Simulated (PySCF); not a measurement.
Predicted microwave data (B3LYP/def2-SVPD in PySCF (dipole) on a GFN2-xTB geometry, gas phase) for one isomer of C3H4O2SSi:

```
Rotational constants : A = 4484, B = 914.4, C = 766.5 MHz
Dipole components    : |μa| = 2.54 D, |μb| = 0.49 D, |μc| = 0.00 D
Inertial defect      : -6.08 u·Å²
κ                    : -0.92
```

Question: Which candidate fits, each taken in the one conformer that was computed?
A. `[O:1]=[C:2]=[CH:3][S:4][SiH2:5][CH:6]=[O:7]` with C2–C3–S4–Si5 -92°, C3–S4–Si5–C6 52°, S4–Si5–C6–O7 -99°
B. `O=c1occ([SiH3])s1`
C. `[O:1]=[CH:2][C:3](=[C:4]=[S:5])[O:6][SiH3:7]` with O1–C2–C3–C4 180°, C2–C3–O6–Si7 0°
D. `[O:1]=[CH:2][Si@@H:3]1[CH2:4][C:5](=[S:6])[O:7]1` with O1–C2–Si3–C4 -127°

Answer: C. It is O=CC(=C=S)O[SiH3], a near-prolate asymmetric top, point group Cs. The candidates at the same level (rigid rotor, commonest isotopes):

| SMILES | A (MHz) | B (MHz) | C (MHz) | μa (D) | μb (D) | μc (D) | Δ (u·Å²) | point group | rotor |
| --- | --- | --- | --- | --- | --- | --- | --- | --- | --- |
| O=C=CS[SiH2]C=O | 2096 | 1616 | 1005 | 1.46 | 1.66 | 0.07 | -50.84 | C1 | asymmetric top |
| O=c1occ([SiH3])s1 | 4955 | 1168 | 955.7 | 4.38 | 1.09 | 0.00 | -5.87 | Cs | asymmetric top |
| O=CC(=C=S)O[SiH3] | 4484 | 914.4 | 766.5 | 2.54 | 0.49 | 0.00 | -6.08 | Cs | near-prolate asymmetric top |
| O=C[Si@@H]1CC(=S)O1 | 6586 | 842.4 | 820.2 | 1.36 | 1.89 | 0.25 | -60.54 | C1 | near-prolate asymmetric top |

`O=C[Si@@H]1CC(=S)O1` has A 47 % too high; `O=c1occ([SiH3])s1` has B 28 % too high; `O=C=CS[SiH2]C=O` has B 77 % too high. In the right answer the mirror of this Cs structure is the ab plane, so μc vanishes by symmetry. No structure here is proved a minimum.

Cost: 4 timed runs behind this (TDDFT B3LYP/def2-SVPD; inputs of 11 atoms) needed 76 s to 1.7 min of wall time each, on one thread of Intel Xeon at 2.5 GHz. The hosts were shared with other jobs, which can slow a run.
